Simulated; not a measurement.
Harmonic frequencies (cm⁻¹) at PBE0-D4/def2-TZVP from the program: 29, 53, 104, 117, 230, 234, 251, 350, 495, 574, 643, 676, 948, 974, 1052, 1202, 1253, 1411, 1452, 1491, 1497, 2706, 3041, 3071, 3105, 3109, 3130.

Each molecule was computed in one conformer, which needn't be the lowest.

Q: Which molecule is it?
A. `C[CH2][In]([F])[SH]`
B. `[CH3][In]([CH3])[CH3]`
C. `C[O][In]([Cl])[Br]`
D. `C[Se][In]([F])[F]`

A: A.

Wall times of runs on species here: PBE0-D4/def2-TZVP vibrational analysis (4 runs), 2.2 to 6.2 min each. They ran on 2 to 4 threads of AMD EPYC 7R13 or Arm Neoverse V2 (where recorded), plus one NVIDIA H100 GPU for one of the runs. Some shared hosts and GPUs; development build.
